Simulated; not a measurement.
All-electron atom: Hf3+ in [Xe] 4f14 5d1. Calculated with a radial shooting solver on a logarithmic mesh with Libxc functionals: non-relativistic Kohn-Sham, TPSS, spin-polarised, spherical densities, point nucleus; open shells are filled with parallel spins first (spin-orbit coupling, left out, can overturn this in heavy ions); meta-GGA in the generalised Kohn-Sham scheme; relativity is left out, which matters for an element this heavy.

Unscreened Slater integrals over Kohn-Sham orbitals (cm^-1). They are taken over the spin-up orbitals.

F0(5d,5d): 104900
F2(5d,5d): 54958
F4(5d,5d): 36331
F0(5d,4f): 134790
F2(5d,4f): 31082
F4(5d,4f): 14656
G1(5d,4f): 12717
G3(5d,4f): 10781
G5(5d,4f): 8319.6
F0(5d,5p): 119580
F2(5d,5p): 59369
G1(5d,5p): 71611
G3(5d,5p): 44194
F0(5d,5s): 123200
G2(5d,5s): 49958
F0(4f,4f): 312860
F2(4f,4f): 149540
F4(4f,4f): 93999
F6(4f,4f): 67677
F0(4f,5p): 176860
F2(4f,5p): 54651
G2(4f,5p): 24197
G4(4f,5p): 19384
F0(4f,5s): 192220
G3(4f,5s): 26797
F0(5p,5p): 144270
F2(5p,5p): 78125
F0(5p,5s): 151330
G1(5p,5s): 104390
F0(5s,5s): 159780

Derived for the open shells (J is the average intra-shell exchange parameter used in DFT+U). 5d: Racah B = F2/49 - 5 F4/441 = 709.7 cm^-1, C = 35 F4/441 = 2883 cm^-1, C/B = 4.06, F4/F2 = 0.661, J = (F2 + F4)/14 = 6521 cm^-1.

Cost: the calculation behind this took 0.34 s on one thread (processor not recorded).
